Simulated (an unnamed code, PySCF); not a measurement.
Atomisation energy: 12 cases among silicon compounds with O, N or halogens, in kcal/mol, species as SMILES. Conventions: atomisation electronic, to ground-state atoms; six Cartesian d functions in 6-31G* and its kin unless marked 5d; no spin-orbit coupling; dispersion terms only where a functional's name holds one; open shells spin-unrestricted; valence correlation only; non-relativistic. CBS marks a two-point X^-3 extrapolation of the correlation energy; Hartree-Fock from the larger set (for Q and 5 zeta extrapolated as (X+1)exp(-9√X)). [CCSD(T)-MP2]/basis is that difference in the basis named. First-principles rows: single points at B3LYP-D3(BJ) geometries (unnamed code).

Coupled cluster (unnamed code) is a level with limits of its own, used here on species with T1 under 0.025 (0.045 for open shells) and stable references: (a) RI-MP2/CBS(aug-cc-pV(T+d)Z,aug-cc-pV(Q+d)Z)+[CCSD(T)-MP2]/aug-cc-pV(T+d)Z; (b) CCSD(T)/CBS(aug-cc-pV(T+d)Z,aug-cc-pV(Q+d)Z); (c) CCSD(T)/CBS(cc-pV(T+d)Z,cc-pV(Q+d)Z); (d) CCSD(T)/CBS(cc-pV(Q+d)Z,cc-pV(5+d)Z).

| species | atoms | coupled cluster | difference of MP2/6-31G* (unnamed code) | difference of HF/3-21G (unnamed code) | difference of B3LYP/def2-SVP (unnamed code) | difference of MP2/STO-3G (unnamed code) | difference of B3PW91/6-31G* (5d) (PySCF) | difference of B3LYP/def2-TZVPD (unnamed code) | difference of B2PLYP-D3(BJ)/def2-TZVPD (unnamed code + dftd3) |
|---|---|---|---|---|---|---|---|---|---|
| F[Si](O)(F)O | 7 | 742.8 (d) | -52.3 | -311.6 | -40.1 | -277.9 | -47.8 | -23.8 | -16.9 |
| [SiH3][SiH2]Cl [chloro(silyl)silane] | 8 | 551.5 (d) | -75.4 | -199.5 | -16.6 | 88.4 | -19.1 | -11.1 | -10.0 |
| O[Si](O)([SiH3])O | 11 | 967.0 (b) | -107.9 | -400.0 | -39.8 | -159.0 | -53.9 | -23.9 | -20.0 |
| N[Si](N)(N)Cl | 11 | 939.9 (b) | -122.6 | -393.8 | -26.1 | -183.2 | -43.2 | -11.4 | -12.1 |
| C[Si](C)(O)O [dihydroxy(dimethyl)silane] | 13 | 1221.6 (c) | -112.4 | -392.6 | -27.7 | -93.3 | -35.4 | -18.9 | -17.4 |
| C[SiH](C)OC=O [dimethylsilyl formate] | 14 | 1343.4 (c) | -99.8 | -439.4 | -9.2 | -42.4 | -13.9 | -14.1 | -12.2 |
| C=CN([SiH3])[SiH3] [N,N-disilylethenamine] | 14 | 1180.8 (c) | -126.1 | -397.0 | -13.1 | 47.4 | -25.4 | -10.6 | -10.6 |
| COC[SiH2][SiH3] [methoxymethyl(silyl)silane] | 15 | 1216.7 (c) | -124.0 | -395.9 | -10.6 | 88.2 | -15.1 | -13.2 | -15.5 |
| O[Si]([SiH3])([SiH3])[SiH3] [hydroxy(trisilyl)silane] | 15 | 1097.7 (c) | -147.9 | -402.5 | -32.8 | 118.7 | -41.0 | -22.5 | -19.8 |
| [SiH3]OCCO[SiH3] [2-silyloxyethoxysilane] | 16 | 1371.5 (c) | -131.2 | -470.3 | -19.5 | -14.0 | -30.4 | -17.7 | -17.5 |
| CC[Si](N)(N)N | 17 | 1514.6 (c) | -167.7 | -524.5 | -21.9 | -134.7 | -38.7 | -11.1 | -15.0 |
| CC(N[SiH3])(C)C [2-methyl-N-silylpropan-2-amine] | 19 | 1694.1 (a) | -154.0 | -503.2 | -11.2 | 41.3 | -15.9 | -17.0 | -17.9 |

```tsv
level	cases	mean signed difference	mean absolute difference	median absolute difference	largest absolute difference
MP2/6-31G* (unnamed code)	12	-118.44	118.44	123.30	167.7
HF/3-21G (unnamed code)	12	-402.53	402.53	398.50	524.5
B3LYP/def2-SVP (unnamed code)	12	-22.38	22.38	20.70	40.1
MP2/STO-3G (unnamed code)	12	-43.38	107.38	90.85	277.9
B3PW91/6-31G* (5d) (PySCF)	12	-31.65	31.65	32.90	53.9
B3LYP/def2-TZVPD (unnamed code)	12	-16.27	16.27	15.55	23.9
B2PLYP-D3(BJ)/def2-TZVPD (unnamed code + dftd3)	12	-15.41	15.41	16.20	20.0
```

MP2/6-31G* lies above in 0 of 12 cases and within 2 kcal/mol in 0; mean signed difference -118.44 kcal/mol, mean absolute 118.44 kcal/mol (99.50 over the 7 cases of up to 14 atoms, 144.96 over the larger). These figures hold for the species listed. A straight line through its differences against the number of atoms has a slope of -8.17 kcal/mol an atom.

How the rows were picked: cases drawn at random among the computed members of the class with clean coupled-cluster diagnostics. The batch they came from held 38 cases of this property in the class: 0 with a tabulated value, 37 with clean coupled cluster alone, 1 with neither, which enter no statistics. The levels are drawn from those run on every case listed, the commonest habits more often. No case is left out for the size of its miss. Left out are saddle points of the reference geometry, anions that the best level run finds unbound, excited spin states, species near biochemistry, 298 K rows of species without real B3LYP wavenumbers, cases with under five habitual levels, runs that failed or that the program found above a lower state of the same kind, table entries that another table contradicts, and a share of species set aside by lot.
